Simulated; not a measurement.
Consider the substitution at a C–C bond: `CCC=S` + `CC[O][Zr]([OH])([OH])[O]CC` → `CC[O][Zr]([OH])([O]CC)[O]CC` + `C=S`.

Isolated molecules relaxed with PBE0-D4/def2-TZVP; ΔE leaves out vibrations. CCSD(T)/CBS adds triple-zeta CCSD(T) − MP2 to the extrapolated MP2 energy (def2 sets, frozen cores). This one scheme is used for every species. DFT in def2-TZVPP. def2 core potentials past Kr. For Zr outer-core shells are correlated without core-valence functions, which leaves a few kJ/mol of doubt a bond. One conformer a species, not always the lowest.

```tsv
species	BLYP-D4 energy (Eh)
`CCC=S`	-516.10503
`CC[O][Zr]([OH])([OH])[O]CC`	-507.93061
`CC[O][Zr]([OH])([O]CC)[O]CC`	-586.53773
`C=S`	-437.47824
```

Question: Work out ΔE.

Answer: ΔE = (-586.53773) + (-437.47824) − (-516.10503) − (-507.93061) = 0.01967 Eh = +12.3 kcal/mol. CCSD(T)/CBS gives +13.8 kcal/mol.

Largest T1 diagnostic among the species: 0.016.

Leaving LDA and LC-ωPBE aside and taking each functional with its dispersion term where it has one, the values, not all of them listed here, spread over 2.5 kcal/mol, from BLYP-D4 to PBE-QIDH. LDA lies +0.9 kcal/mol from PBE without D4. At CCSD(T), def2-SVP lies −3.8 kcal/mol from the extrapolated value and def2-TZVPP −1.5 kcal/mol.

Wall times of runs on species here (4 to 27 atoms): BLYP-D4/def2-TZVPP single point (4 runs), 0.55 to 12 s each on 2 to 11 threads, plus one NVIDIA H100 GPU for 2 of the runs; PBE0-D4/def2-TZVP vibrational analysis (2 runs), 12 s to 2.3 min each on 2 threads. They ran on various AMD EPYC and Arm Neoverse processors (where recorded). Some hosts and some GPUs were shared, and the program was a development build.
